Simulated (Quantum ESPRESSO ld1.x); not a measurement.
The actinium ion Ac+, 88 electrons, occupied as [Rn] 7s2 (the NIST ground configuration).

All-electron calculation, scalar-relativistic Kohn-Sham, LDA (Slater exchange, Perdew-Wang correlation), spin-polarised, spherical densities, point nucleus. Program: ld1.x of Quantum ESPRESSO 7.5.

Energy parts (hartree):
part                      energy
total                 -25690.618
kinetic                29843.114
electron-nucleus      -64713.794
Hartree                 9611.670
exchange-correlation    -431.609

Orbitals (lengths in bohr, moments of r in powers of bohr; r(90%) holds 90 % of the orbital's charge):
| orbital | occ. | eigenvalue (hartree) | r(90%) |
|---|---|---|---|
| 1s | 2 | -3934.06 | 0.0264 |
| 2s | 2 | -726.519 | 0.0939 |
| 2p | 6 | -610.087 | 0.0910 |
| 3s | 2 | -181.356 | 0.228 |
| 3p | 6 | -148.770 | 0.238 |
| 3d | 10 | -119.082 | 0.223 |
| 4s | 2 | -45.2289 | 0.483 |
| 4p | 6 | -34.5738 | 0.524 |
| 4d | 10 | -23.3803 | 0.559 |
| 4f | 14 | -11.3288 | 0.590 |
| 5s | 2 | -9.92512 | 1.01 |
| 5p | 6 | -6.69956 | 1.15 |
| 5d | 10 | -3.21088 | 1.40 |
| 6s | 2 | -1.76169 | 2.26 |
| 6p | 6 | -0.99940 | 2.82 |
| 7s | 2 | -0.34812 | 5.57 |

The highest occupied level is 7s at -9.473 eV. Summed over all electrons, <r^2> = 87.12 bohr^2, which gives a Langevin (diamagnetic) susceptibility term of -69 x 10^-6 cm^3/mol. The density falls to 0.001 e/bohr^3 at r = 5.13 bohr.

The calculation behind this took 0.83 s on one thread of Intel Xeon at 2.6 GHz. The host was shared with other jobs.
